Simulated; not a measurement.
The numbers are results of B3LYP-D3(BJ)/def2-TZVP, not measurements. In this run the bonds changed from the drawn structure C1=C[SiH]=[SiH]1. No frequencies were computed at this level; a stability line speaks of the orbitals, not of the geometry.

Input:
```yaml
crystal:
  periodic: [false, false, false]
  atoms:
    - { symbol: C, position_ang: [-1.034658, 0.170879, 0.125077] }
    - { symbol: C, position_ang: [-0.263802, -0.911137, -0.054822] }
    - { symbol: Si, position_ang: [1.378669, -0.241987, -0.641663] }
    - { symbol: Si, position_ang: [-0.057936, 1.640836, -0.607542] }
    - { symbol: H, position_ang: [-2.040005, 0.123184, 0.531439] }
    - { symbol: H, position_ang: [-0.555564, -1.920611, 0.213815] }
    - { symbol: H, position_ang: [2.335243, -1.3349, -0.281249] }
    - { symbol: H, position_ang: [0.332061, 2.321877, 0.684551] }
basis:
  gaussian: { orbitals: def2-tzvp }
hamiltonian:
  xc: b3lyp
  dispersion: d3bj
relax:
  max_steps: 150
```

Output:

```
Functional definition: B3LYP
1058 factors; their error is unknown
mean field evaluation 1: about -17875.2587 eV, gradient 8.1e1 eV
mean field evaluation 2: about -17717.1585 eV, gradient 1.9e2 eV
mean field evaluation 4: about -17890.3840 eV, gradient 2.4e1 eV
mean field evaluation 8: about -17892.5366 eV, gradient 2.4e-1 eV
mean field evaluation 16: about -17892.5810 eV, gradient 4.1e-3 eV
mean field -17892.58095475 eV, -657.5402220599 hartree, gradient 5.4e-5 eV, S^2 0.000000; 2 other end points of the search recorded, 0 dependent functions left out
reference -17892.58120981 eV, -657.5402314336 hartree; 22, 22 occupied and 138, 138 virtual orbitals, 1058 factors
relax step   1: F+E_penalty+E_count = -17893.01788724 eV  Δ(F+E_penalty+E_count) = +0.000e0 eV  max|allowed force component| = 2.088e0 eV/Å  Δτ_max = 0.0000 Å  (50 SCF iters, accepted)
these checks for a lower state are left out or cut short: starts, cluster_reference, orbital_swaps, neighbouring_geometries, increment
1058 factors; their error is unknown
mean field evaluation 32: about -17892.9609 eV, gradient 7.0e-1 eV
mean field -17893.01339411 eV, -657.5561139133 hartree, gradient 1.9e-5 eV, S^2 0.000000; 0 other end points of the search recorded, 0 dependent functions left out
reference -17893.01364946 eV, -657.5561232975 hartree; 22, 22 occupied and 138, 138 virtual orbitals, 1058 factors
relax step   2: F+E_penalty+E_count = -17893.44579393 eV  Δ(F+E_penalty+E_count) = -4.279e-1 eV  max|allowed force component| = 1.317e0 eV/Å  Δτ_max = 0.1909 Å  (40 SCF iters, accepted)
these checks for a lower state are left out or cut short: starts, cluster_reference, orbital_swaps, neighbouring_geometries, increment
1058 factors; their error is unknown
mean field -17893.15681666 eV, -657.5613845951 hartree, gradient 6.2e-5 eV, S^2 0.000000; 0 other end points of the search recorded, 0 dependent functions left out
reference -17893.15707194 eV, -657.5613939762 hartree; 22, 22 occupied and 138, 138 virtual orbitals, 1058 factors
relax step   3: F+E_penalty+E_count = -17893.57393475 eV  Δ(F+E_penalty+E_count) = -1.281e-1 eV  max|allowed force component| = 7.563e-1 eV/Å  Δτ_max = 0.0716 Å  (34 SCF iters, accepted)
these checks for a lower state are left out or cut short: starts, cluster_reference, orbital_swaps, neighbouring_geometries, increment
1058 factors; their error is unknown
mean field -17893.26355984 eV, -657.5653073345 hartree, gradient 6.9e-5 eV, S^2 0.000000; 0 other end points of the search recorded, 0 dependent functions left out
reference -17893.26381397 eV, -657.5653166736 hartree; 22, 22 occupied and 138, 138 virtual orbitals, 1058 factors
relax step   4: F+E_penalty+E_count = -17893.66486760 eV  Δ(F+E_penalty+E_count) = -9.093e-2 eV  max|allowed force component| = 4.827e-1 eV/Å  Δτ_max = 0.1384 Å  (33 SCF iters, accepted)
these checks for a lower state are left out or cut short: starts, cluster_reference, orbital_swaps, neighbouring_geometries, increment
1058 factors; their error is unknown
mean field -17893.35403853 eV, -657.5686323649 hartree, gradient 1.6e-5 eV, S^2 0.000000; 0 other end points of the search recorded, 0 dependent functions left out
reference -17893.35429007 eV, -657.5686416090 hartree; 22, 22 occupied and 138, 138 virtual orbitals, 1058 factors
relax step   5: F+E_penalty+E_count = -17893.74755085 eV  Δ(F+E_penalty+E_count) = -8.268e-2 eV  max|allowed force component| = 6.866e-1 eV/Å  Δτ_max = 0.1953 Å  (32 SCF iters, accepted)
these checks for a lower state are left out or cut short: starts, cluster_reference, orbital_swaps, neighbouring_geometries, increment
1058 factors; their error is unknown
mean field evaluation 64: about -17893.4154 eV, gradient 5.2e-3 eV
mean field -17893.41536100 eV, -657.5708859242 hartree, gradient 1.3e-5 eV, S^2 0.000000; 0 other end points of the search recorded, 0 dependent functions left out
reference -17893.41561238 eV, -657.5708951621 hartree; 22, 22 occupied and 138, 138 virtual orbitals, 1058 factors
relax step   6: F+E_penalty+E_count = -17893.80811275 eV  Δ(F+E_penalty+E_count) = -6.056e-2 eV  max|allowed force component| = 8.788e-1 eV/Å  Δτ_max = 0.1943 Å  (33 SCF iters, accepted)
these checks for a lower state are left out or cut short: starts, cluster_reference, orbital_swaps, neighbouring_geometries, increment
1058 factors; their error is unknown
mean field -17893.46073356 eV, -657.5725533351 hartree, gradient 1.5e-5 eV, S^2 0.000000; 0 other end points of the search recorded, 0 dependent functions left out
reference -17893.46098459 eV, -657.5725625601 hartree; 22, 22 occupied and 138, 138 virtual orbitals, 1058 factors
relax step   7: F+E_penalty+E_count = -17893.85454162 eV  Δ(F+E_penalty+E_count) = -4.643e-2 eV  max|allowed force component| = 5.676e-1 eV/Å  Δτ_max = 0.0663 Å  (33 SCF iters, accepted)
these checks for a lower state are left out or cut short: starts, cluster_reference, orbital_swaps, neighbouring_geometries, increment
1058 factors; their error is unknown
mean field -17893.43143236 eV, -657.5714765357 hartree, gradient 1.5e-5 eV, S^2 0.000000; 0 other end points of the search recorded, 0 dependent functions left out
reference -17893.43168281 eV, -657.5714857397 hartree; 22, 22 occupied and 138, 138 virtual orbitals, 1058 factors
relax step   8: F+E_penalty+E_count = -17893.82457580 eV  Δ(F+E_penalty+E_count) = +2.997e-2 eV  max|allowed force component| = 4.281e-1 eV/Å  Δτ_max = 0.1782 Å  (32 SCF iters, rejected (line search))
these checks for a lower state are left out or cut short: starts, cluster_reference, orbital_swaps, neighbouring_geometries, increment
1058 factors; their error is unknown
mean field -17893.47257314 eV, -657.5729884315 hartree, gradient 1.5e-5 eV, S^2 0.000000; 0 other end points of the search recorded, 0 dependent functions left out
reference -17893.47282353 eV, -657.5729976333 hartree; 22, 22 occupied and 138, 138 virtual orbitals, 1058 factors
relax step   9: F+E_penalty+E_count = -17893.86692896 eV  Δ(F+E_penalty+E_count) = -1.239e-2 eV  max|allowed force component| = 2.306e-1 eV/Å  Δτ_max = 0.0891 Å  (33 SCF iters, accepted)
these checks for a lower state are left out or cut short: starts, cluster_reference, orbital_swaps, neighbouring_geometries, increment
1058 factors; their error is unknown
mean field -17893.47842138 eV, -657.5732033504 hartree, gradient 1.5e-5 eV, S^2 0.000000; 0 other end points of the search recorded, 0 dependent functions left out
reference -17893.47867201 eV, -657.5732125607 hartree; 22, 22 occupied and 138, 138 virtual orbitals, 1058 factors
relax step  10: F+E_penalty+E_count = -17893.87261856 eV  Δ(F+E_penalty+E_count) = -5.690e-3 eV  max|allowed force component| = 3.704e-1 eV/Å  Δτ_max = 0.0535 Å  (33 SCF iters, accepted)
these checks for a lower state are left out or cut short: starts, cluster_reference, orbital_swaps, neighbouring_geometries, increment
1058 factors; their error is unknown
mean field evaluation 96: about -17893.4329 eV, gradient 2.5e-2 eV
mean field -17893.47559036 eV, -657.5730993123 hartree, gradient 1.7e-5 eV, S^2 0.000000; 0 other end points of the search recorded, 0 dependent functions left out
reference -17893.47584132 eV, -657.5731085348 hartree; 22, 22 occupied and 138, 138 virtual orbitals, 1058 factors
relax step  11: F+E_penalty+E_count = -17893.87033502 eV  Δ(F+E_penalty+E_count) = +2.284e-3 eV  max|allowed force component| = 1.115e-1 eV/Å  Δτ_max = 0.0785 Å  (33 SCF iters, rejected (line search))
these checks for a lower state are left out or cut short: starts, cluster_reference, orbital_swaps, neighbouring_geometries, increment
1058 factors; their error is unknown
mean field -17893.48212690 eV, -657.5733395258 hartree, gradient 1.5e-5 eV, S^2 0.000000; 0 other end points of the search recorded, 0 dependent functions left out
reference -17893.48237774 eV, -657.5733487439 hartree; 22, 22 occupied and 138, 138 virtual orbitals, 1058 factors
relax step  12: F+E_penalty+E_count = -17893.87679715 eV  Δ(F+E_penalty+E_count) = -4.179e-3 eV  max|allowed force component| = 5.829e-2 eV/Å  Δτ_max = 0.0268 Å  (34 SCF iters, accepted)
these checks for a lower state are left out or cut short: starts, cluster_reference, orbital_swaps, neighbouring_geometries, increment
1058 factors; their error is unknown
mean field -17893.48236391 eV, -657.5733482358 hartree, gradient 1.5e-5 eV, S^2 0.000000; 0 other end points of the search recorded, 0 dependent functions left out
reference -17893.48261467 eV, -657.5733574509 hartree; 22, 22 occupied and 138, 138 virtual orbitals, 1058 factors
relax step  13: F+E_penalty+E_count = -17893.87696583 eV  Δ(F+E_penalty+E_count) = -1.687e-4 eV  max|allowed force component| = 1.596e-2 eV/Å  Δτ_max = 0.0063 Å  (34 SCF iters, accepted)
these checks for a lower state are left out or cut short: starts, cluster_reference, orbital_swaps, neighbouring_geometries, increment
1058 factors; their error is unknown
mean field -17893.48237937 eV, -657.5733488038 hartree, gradient 1.5e-5 eV, S^2 0.000000; 0 other end points of the search recorded, 0 dependent functions left out
reference -17893.48263015 eV, -657.5733580199 hartree; 22, 22 occupied and 138, 138 virtual orbitals, 1058 factors
relax step  14: F+E_penalty+E_count = -17893.87704577 eV  Δ(F+E_penalty+E_count) = -7.994e-5 eV  max|allowed force component| = 8.021e-3 eV/Å  Δτ_max = 0.0027 Å  (35 SCF iters, accepted)
1058 factors; their error is unknown
mean field evaluation 128: about -17893.4824 eV, gradient 1.5e-5 eV
mean field -17893.48237937 eV, -657.5733488038 hartree, gradient 1.5e-5 eV, S^2 0.000000; 1 other end points of the search recorded, 0 dependent functions left out
reference -17893.48263015 eV, -657.5733580199 hartree; 22, 22 occupied and 138, 138 virtual orbitals, 1058 factors
Total energy: -17893.87729656 eV, -657.5878617428 hartree
Atom 0 at    -0.817302     0.055414     0.136683 Å, force     0.008021     0.002631     0.000585 eV/Å
Atom 1 at    -0.437252    -1.161265    -0.338209 Å, force     0.004782    -0.007685    -0.004369 eV/Å
Atom 2 at     1.097523    -0.259960    -0.588841 Å, force    -0.004677     0.003089     0.000407 eV/Å
Atom 3 at    -0.124223     1.707377    -0.738688 Å, force    -0.000199    -0.000760     0.000174 eV/Å
Atom 4 at    -1.514907     0.180631     0.965337 Å, force    -0.001451    -0.002707     0.000175 eV/Å
Atom 5 at    -0.860092    -2.136843    -0.149867 Å, force    -0.005647     0.003848     0.002308 eV/Å
Atom 6 at     2.239145    -0.854301     0.176043 Å, force    -0.001188     0.001807     0.001056 eV/Å
Atom 7 at     0.511116     2.317088     0.507147 Å, force     0.000360    -0.000223    -0.000336 eV/Å
Dipole moment:     0.059482    -0.459226     0.169225 e Å
```

Cost: about 50 core-seconds (a rough figure).
